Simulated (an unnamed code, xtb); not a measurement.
One start relaxed at several levels (xtb for GFN2-xTB, else the unnamed code in def2-TZVP; the unnamed code runs unrestricted): GaO4, start arrangement: zigzag chain, atoms in the order O-O-Ga-O-O.

```xyz
5

O     -0.8707    -2.1258    -1.7586
O     -0.4702    -0.5768    -1.3254
Ga     0.0174    -0.2431     0.2231
O      0.4179     1.3058     0.6562
O      0.9056     1.6396     2.2048
```
Charge 0, spin multiplicity 2.

Bonds are judged by distance (1.2 times the sum of covalent radii, 1.32 for bridging hydrogen, 1.5 where pieces are held stiffly; atoms across a flat four-ring of two O, N, S or halogen bridges, and doubly bridged s-block atoms, are not joined).

The multiplicity alone is fixed; the levels may sit in different spatial states.

```csv
level,first stationary point,lowering from it (kcal/mol),final structure,point group,Ga–O bonds (Å),O–O bonds (Å),lowest mode (cm⁻¹),"rough cost (core-s, shared machine)"
GFN2-xTB,minimum,0.0,a bent chain O–O–Ga–O–O,C2v,1.890,1.280,58,-
PBE-D3(BJ),minimum of the loosely bound pieces,0.0,…,…,…,…,25,700
```

Task: Estimate the withheld PBE-D3(BJ) entries.

Result: 
- PBE-D3(BJ), final structure: complex of GaO2 + O2 (closest contact Ga···O 2.9 Å)
- PBE-D3(BJ), point group: Cs
- PBE-D3(BJ), Ga–O bonds (Å): 2.094 to 2.095
- PBE-D3(BJ), O–O bonds (Å): 1.220 to 1.348

The multiplicity was held at 2; other spin states were not compared, and one may lie lower.
GFN2-xTB: Another start of this set ends 39.7 kcal/mol lower at this level (O1O[O][Ga][O]1; C2v).
GFN2-xTB: This xTB method has no spin polarisation; the multiplicity only sets the occupations.
PBE-D3(BJ): Another start of this set ends 12.9 kcal/mol lower at this level ([O][Ga]1[O]O[O]1; C2v).
PBE-D3(BJ): The run left the plane of its flat start without a push: numerical noise or an electronic solution of lower symmetry broke it.
PBE-D3(BJ): <S²> is 1.75 against 0.75 for a pure state, so the energy is that of a mixture of spin states.
PBE-D3(BJ): Which piece holds the spin is not read from the run.
PBE-D3(BJ): Distances between the pieces and their soft modes are only loosely converged.
